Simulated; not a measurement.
Reactions of C2H4SiZn, SMILES `[ZnH][C]1=C[SiH2]1`.

Calculated with an electronic-structure code (gas phase, PBE0-D4/def2-TZVP geometries, no zero-point term in ΔE). CBS: MP2 limit from def2 TZ/QZ plus the TZ coupled-cluster correction, frozen cores. This one scheme is used for every species. Double bonds are as drawn, so ΔE can hold a change between cis and trans. Functionals use def2-TZVPP. For Br outer-core shells are correlated without core-valence functions, which leaves a few kJ/mol of doubt a bond. Scalar relativity is left out up to krypton. One conformer a species, not always the lowest.

```
                                                                               reaction  B2PLYP (eV)  CCSD(T)/CBS(def2) (eV)
                  `[ZnH][C]1=C[SiH2]1` + `C[SiH2]O` → `C[SiH2][O][ZnH]` + `C1=C[SiH2]1`        -0.63                   -0.63
                            `[ZnH][C]1=C[SiH2]1` + `OCF` → `FC[O][ZnH]` + `C1=C[SiH2]1`        -0.50                   -0.50
          `[ZnH][C]1=C[SiH2]1` + `O/C=N/[SiH3]` → `O/C=[N]/[ZnH]` + `[SiH3]C1=C[SiH2]1`         0.17                    0.17
                          `[ZnH][C]1=C[SiH2]1` + `BNC` → `B[N](C)[ZnH]` + `C1=C[SiH2]1`         0.01                   -0.02
              `[ZnH][C]1=C[SiH2]1` + `[SiH3]OCS` → `[SiH3]O[CH2][ZnH]` + `SC1=C[SiH2]1`         0.23                    0.27
         `[ZnH][C]1=C[SiH2]1` + `BC([SiH3])Br` → `B[CH]([SiH3])[ZnH]` + `BrC1=C[SiH2]1`        -0.37                   -0.36
`[ZnH][C]1=C[SiH2]1` + `[AlH2][SiH2][SiH3]` → `[AlH2][SiH2][ZnH]` + `[SiH3]C1=C[SiH2]1`        -0.29                   -0.29
                     `[ZnH][C]1=C[SiH2]1` + `C[SiH3]` → `C[SiH2]C1=C[SiH2]1` + `[ZnH2]`         0.01                   -0.01
         `[ZnH][C]1=C[SiH2]1` + `FC([SiH3])Br` → `F[CH]([SiH3])[ZnH]` + `BrC1=C[SiH2]1`         0.33                    0.37
                           `[ZnH][C]1=C[SiH2]1` + CH₃NH₂ → `C[NH][ZnH]` + `C1=C[SiH2]1`         0.04                    0.04
```

Largest T1 diagnostic: 0.017, for `O/C=[N]/[ZnH]`.

Wall-clock times of runs on species here (3 to 13 atoms): PBE0-D4/def2-TZVPP single point (26 runs), 0.7 to 6 s each on 2 to 4 threads; PBE0-D4/def2-TZVP relaxation (26 runs), 2.9 to 74 s each on 2 to 4 threads, plus one NVIDIA H100 GPU for one of the runs; CCSD(T)/def2-TZVPP single point (15 runs), 3.9 s to 3.3 min each on 2 to 4 threads; PBE0-D4/def2-TZVP vibrational analysis (19 runs), 9 s to 4.1 min each on 2 to 4 threads, plus one NVIDIA H100 GPU for one of the runs. They ran on various AMD EPYC, Arm Neoverse and Intel Xeon processors (where recorded). Some hosts and some GPUs were shared, so the times are rough. The program was a development build.
